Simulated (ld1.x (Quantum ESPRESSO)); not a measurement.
## uranium: TM pseudisation with LDA (PZ), scalar-relativistic reference atom.

ld1.x (Quantum ESPRESSO) 7.5 was run on this input:

```
&input
   title='U', zed=92., rel=1, dft='PZ', iswitch=3,
   config='[Rn] 5f3 6d1 7s1 7p1',
   nld=4, rlderiv=3.50, eminld=-6.0, emaxld=5.0, deld=0.02
 /
 &inputp
   pseudotype=2, tm=.true., lloc=2,
   nlcc=.true., new_core_ps=.true., rcore=1.40,
   file_pseudopw='U.UPF', file_wfcaegen='ae.wfc', file_wfcncgen='nc.wfc', file_beta='beta', file_chi='chi'
 /
4
6S  1  0   2.00   0.00  2.55  2.55  0.0
6P  2  1   6.00   0.00  2.30  2.30  0.0
5F  4  3   3.00   0.00  1.35  1.35  0.0
6D  3  2   1.00   0.00  3.20  3.20  0.0
 &test
   configts(1)='5f3 6s2 6p6 6d1 7s1 7p1'
 /
```

Command:

```bash
ld1.x < U.in > U.out
```

Resulting log (shortened: banner, matrices, multipoles, cross overlaps and the repeated all-electron block are left out):

```
[... start of the log left out ...]
     Computing logarithmic derivative in   3.47982
     Computing the partial wave expansion
     R is outside the sphere for l=    0 j= 0.00
     R is outside the sphere for l=    1 j= 0.00
       no projector for channel:   2
     R is outside the sphere for l=    3 j= 0.00

     ---------------------- Testing the pseudopotential ----------------------

     U
     scalar relativistic calculation

     atomic number is 92.00   valence charge is 14.00
     dft =PZ   lsd =0 sic =0 latt =0  beta=0.20 tr2=1.0E-14
     mesh =1291 r(mesh) =  99.80432 xmin = -7.00 dx = 0.01250

     n l     nl             e AE (Ry)        e PS (Ry)    De AE-PS (Ry)
     4 3     5F   1( 3.00)       -0.35730       -0.00000       -0.35730  !
     1 0     6S   1( 2.00)       -3.63774       -0.02584       -3.61189  !
     2 1     6P   1( 6.00)       -1.81968       -0.00000       -1.81968  !
     3 2     6D   1( 1.00)       -0.26203       -0.00000       -0.26203  !
     2 0     7S   1( 1.00)       -0.38836       -0.00000       -0.38836  !
     3 1     7P   1( 1.00)       -0.13840       -0.00000       -0.13840  !

     eps = 9.7E-04  iter =201

     Etot =  -55929.980581 Ry,  -27964.990290 Ha, -760966.152156 eV
     Etotps =   -36.912622 Ry,     -18.456311 Ha,    -502.221810 eV

     Ekin =       9.581935 Ry,       4.790968 Ha,     130.368869 eV
     Encl =      -9.482583 Ry,      -4.741291 Ha,    -129.017114 eV
     Ehrt =       0.258175 Ry,       0.129088 Ha,       3.512656 eV
     Ecxc =     -37.270150 Ry,     -18.635075 Ha,    -507.086220 eV
     (Ecc =     -36.627077 Ry,     -18.313538 Ha,    -498.336764 eV)

     ---------------------- End of pseudopotential test ----------------------
```

The run took about 3.7 s on one core of a shared server CPU.
